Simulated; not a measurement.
Two isomers of C2H6GeO2: A = `[OH][Ge]1([OH])[CH2][CH2]1`, B = `O=C(O)[CH2][GeH3]`.

Computed with an electronic-structure code on PBE0-D4/def2-TZVP structures; ΔE is electronic, products minus reactants. CCSD(T)/CBS adds triple-zeta CCSD(T) − MP2 to the extrapolated MP2 energy (def2 sets, frozen cores). Functionals use def2-TZVPP. B3LYP here is the variant with VWN-RPA as its local correlation; programs differ in this. For Ge outer-core shells are correlated without core-valence functions, which leaves a few kJ/mol of doubt a bond. Scalar relativity is left out up to krypton. Each species was taken in one conformer, which may not be the lowest.

A:

Z-matrix (Å, degrees):
```
Ge
O 1 1.762
C 1 1.916 2 123.0
O 1 1.772 2 107.0 3 151.6
C 1 1.902 2 119.5 3 -58.0
H 2 0.961 1 110.6 3 -120.6
H 3 1.086 1 119.4 2 4.0
H 3 1.086 1 121.0 2 151.7
H 4 0.960 1 111.6 2 -137.8
H 5 1.085 1 119.6 2 2.8
H 5 1.085 1 119.9 2 -143.6
```

B:

Z-matrix (Å, degrees):
```
C
Ge 1 1.978
C 1 1.485 2 110.9
H 1 1.089 2 107.6 3 119.2
H 1 1.090 2 107.6 3 -121.8
H 2 1.535 1 109.5 3 62.1
H 2 1.534 1 109.3 3 -58.8
H 2 1.536 1 107.8 3 -178.5
O 3 1.348 1 112.1 2 -88.0
O 3 1.202 1 125.7 2 90.3
H 9 0.967 3 106.3 1 177.9
```

**Question.** Which isomer does CCSD(T)/CBS put lower? Give the gap. (Best estimate.)

**Answer.** The calculation gave: B, by 4.3 kcal/mol.

**Question.** Give E(B) − E(A) in kcal/mol with HF/def2-TZVPP, PBE0-D4, r2SCAN-D4, PBE-D4, MP2/def2-TZVPP, B3LYP, B3LYP-D4. (An estimate is asked.)

**Answer.** Computed: HF/def2-TZVPP -15.2, PBE0-D4 -9.5, r2SCAN-D4 -9.9, PBE-D4 -10.7, MP2/def2-TZVPP -2.6, B3LYP -11.6, B3LYP-D4 -11.7. None reverses the order clearly.

Largest T1 diagnostic: 0.014.

From PBE to PBE0 (25 % exact exchange), in def2-TZVPP and without D4, E(B) − E(A) moves by +1.2 kcal/mol. In def2-TZVPP, CCSD(T) changes the Hartree–Fock value by +9.0 kcal/mol (the triples alone add +0.3 kcal/mol) and MP2 changes it by +12.5 kcal/mol.

Wall times of runs on species here (11 atoms): PBE-D4/def2-TZVPP single point (2 runs), 2.2 to 2.8 s each; PBE0-D4/def2-TZVPP single point (2 runs), 2.6 to 3.4 s each; B3LYP-D4/def2-TZVPP single point (2 runs), 4 to 5.5 s each; r2SCAN-D4/def2-TZVPP single point (2 runs), 4.3 to 5.5 s each; PBE0-D4/def2-TZVP relaxation (2 runs), 52 to 73 s each; CCSD(T)/def2-TZVPP single point (2 runs), 3.7 to 4.9 min each. They ran on 4 threads of Arm Neoverse V1 or Arm Neoverse V2. The hosts were shared, so the times are rough. The program was a development build.
